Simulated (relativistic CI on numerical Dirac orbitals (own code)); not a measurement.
# Radial parameters of At45+

Computed by Dirac-Coulomb-Breit CI, orbitals from a KLI potential per configuration, a model potential for QED, unscaled Slater integrals (own radial code, finite nucleus).

Slater integrals F^k, G^k are unscaled and averaged over j, outside the closed core [Ar] 3d10; ζ comes from projecting the Hamiltonian with its Breit term on Σ l·s of the shell.

- 4s2 4p6 4d4: F^2(4d,4d) = 289100, F^4(4d,4d) = 197010, ζ(4d) = 123970 cm⁻¹; <r>(4d) = 0.3457, <r^2>(4d) = 0.1367 (bohr units).
- 4s2 4p6 4d3 4f: F^2(4d,4d) = 288920, F^4(4d,4d) = 196890, ζ(4d) = 123840, F^2(4d,4f) = 291970, F^4(4d,4f) = 189550, G^1(4d,4f) = 288400, G^3(4d,4f) = 202590, G^5(4d,4f) = 150010, ζ(4f) = 24339 cm⁻¹; <r>(4d) = 0.3459, <r^2>(4d) = 0.1369, <r>(4f) = 0.3195, <r^2>(4f) = 0.1153 (bohr units).
- 4s2 4p5 4d5: ζ(4p) = 1.0083e+06, F^2(4d,4d) = 289030, F^4(4d,4d) = 196960, F^2(4p,4d) = 289070, G^1(4p,4d) = 356630, G^3(4p,4d) = 228850, ζ(4d) = 123570 cm⁻¹; <r>(4p) = 0.3458, <r^2>(4p) = 0.1356, <r>(4d) = 0.3457, <r^2>(4d) = 0.1368 (bohr units).

**Question.** Give the Racah parameters of the d shell in 4s2 4p6 4d4.

**Answer.** B = F²/49 − 5F⁴/441 = 3666 cm⁻¹ and C = 35F⁴/441 = 15636 cm⁻¹.

Averages of the first 10 configurations, taken without configuration mixing, which lowers the lowest level and can move excited configurations by several eV; other configurations of the list can lie among them:

```
 Configuration  Parity  States  Average energy above the lowest level (eV)
   4s2 4p6 4d4    even     210                                        96.3
4s2 4p6 4d3 4f     odd    1680                                       364.4
   4s2 4p5 4d5     odd    1512                                       395.1
    4s 4p6 4d5    even     504                                       664.7
 4s 4p6 4d4 4f     odd    5880                                       930.2
4s2 4p6 4d3 5s    even     240                                       804.5
4s2 4p6 4d3 5d    even    1200                                      1056.1
4s2 4p6 4d3 5g    even    2160                                      1259.4
       4p6 4d6    even     210                                      1238.6
       4p5 4d7     odd     720                                      1533.5
```

The run behind this took 1.3 s of wall time on one thread of Arm Neoverse V2. The host was shared, so the time is rough.
